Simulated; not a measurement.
All-electron atom: Hf in [Xe] 4f14 5d2 6s2 (the NIST ground configuration).

All-electron calculation, scalar-relativistic Kohn-Sham, LDA (Slater exchange, Perdew-Wang correlation), spin-polarised, spherical densities, point nucleus; open shells are filled with parallel spins first (spin-orbit coupling, left out, can overturn this in heavy ions). Program: a radial shooting solver on a logarithmic mesh with Libxc functionals.

Energy parts (hartree):
part                       energy
total                 -15069.2178
kinetic                16509.2606
electron-nucleus      -37186.2844
Hartree                 5906.3963
exchange-correlation    -298.5904

Orbitals (lengths in bohr, moments of r in powers of bohr; <r^-3> diverges for s and p1/2):
orbital  occ.  eigenvalue (hartree)  <r^-3>
1s down     1             -2397.234       -
1s up       1             -2397.234       -
2s up       1             -410.0108       -
2s down     1             -410.0089       -
2p up       3             -360.1493   17770
2p down     3             -360.1477   17770
3s up       1             -93.39766       -
3s down     1             -93.39721       -
3p up       3             -78.50440    3919
3p down     3             -78.50389    3919
3d up       5             -60.84742   509.8
3d down     5             -60.84635   509.8
4s up       1             -18.78818       -
4s down     1             -18.78688       -
4p up       3             -13.89989   901.9
4p down     3             -13.89856   901.9
4d up       5              -7.58332   99.41
4d down     5              -7.58150   99.43
5s up       1              -2.47382       -
5s down     1              -2.45327       -
5p up       3              -1.32153   118.8
5p down     3              -1.29332   120.5
4f up       7              -0.62379   15.53
4f down     7              -0.61809   15.61
6s up       1              -0.20407       -
6s down     1              -0.17699       -
5d up       2              -0.11879   4.327
5d down     0              -0.08409   4.152

The highest occupied level is 5d up at -3.232 eV. Spin moment in Bohr magnetons: 2.

Cost: the calculation behind this took 0.37 s of wall time on one thread (processor not recorded).
